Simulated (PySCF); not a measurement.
Al(H)(F)(Me) (CH₄AlF), SMILES [F][AlH][CH3]. Heavy atoms are numbered as in [AlH:1]([F:3])[CH3:4]. Hydrogens are named by the atom that carries them.

The structure is a stationary point at PBE-D3(BJ)/def2-TZVP.

Method: CAM-B3LYP/def2-TZVPD (PySCF).

Mulliken values depend strongly on the basis, most of all with diffuse functions as here. ESP charges are fitted to the potential on shells at 1.4 to 2.0 van der Waals radii. Atomic charges (e), one atom of each kind:

```tsv
atom	IAO	meta-Löwdin	ESP fit	Mulliken
Al1 (AlH)	1.16	___	1.10	0.53
H on Al1	-0.23	-0.16	-0.31	-0.08
F3	-0.58	___	-0.48	-0.32
C4 (CH3)	-0.83	___	-0.85	-0.90
H on C4	0.16	0.13	0.17	0.25
```

Complete the blanks. (Estimate from the structure and the level; the computed values follow.)


- Al1 (AlH), meta-Löwdin: 0.99
- F3, meta-Löwdin: -0.56
- C4 (CH3), meta-Löwdin: -0.66
